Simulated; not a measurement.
Neutral rutherfordium, 104 electrons, occupied as [Rn] 5f13 6d3 7s2 (not the ground configuration). Calculated with a radial shooting solver on a logarithmic mesh with Libxc functionals: Dirac Kohn-Sham, PBEsol, spin-unpolarised, spherical densities, point nucleus; open shells are shared between the two j in proportion to 2j + 1.

Unscreened Slater integrals over Kohn-Sham orbitals (cm^-1). Large and small components are both included.

integral          value
F0(6d5/2,6d5/2)   75208
F2(6d5/2,6d5/2)   37653
F4(6d5/2,6d5/2)   24338
F0(6d5/2,6d3/2)   78806
F2(6d5/2,6d3/2)   39504
G2(6d5/2,6d3/2)   39323
G4(6d5/2,6d3/2)   25508
F0(6d5/2,7s1/2)   67332
G2(6d5/2,7s1/2)   28257
F0(6d5/2,5f7/2)   98503
F2(6d5/2,5f7/2)   25580
F4(6d5/2,5f7/2)   12303
G1(6d5/2,5f7/2)   10794
G3(6d5/2,5f7/2)  8582.0
G5(6d5/2,5f7/2)  6600.0
F0(6d3/2,6d3/2)   82940
F2(6d3/2,6d3/2)   42027
F0(6d3/2,7s1/2)   69637
G2(6d3/2,7s1/2)   26480
F0(6d3/2,5f7/2)  107000
F2(6d3/2,5f7/2)   30472
G3(6d3/2,5f7/2)   11129
G5(6d3/2,5f7/2)  8501.3
F0(7s1/2,7s1/2)   62773
F0(7s1/2,5f7/2)   80440
G3(7s1/2,5f7/2)  3507.7
F0(5f7/2,5f7/2)  213110
F2(5f7/2,5f7/2)  106480
F4(5f7/2,5f7/2)   69974
F6(5f7/2,5f7/2)   51578

The calculation behind this took 0.24 s on one thread (processor not recorded).
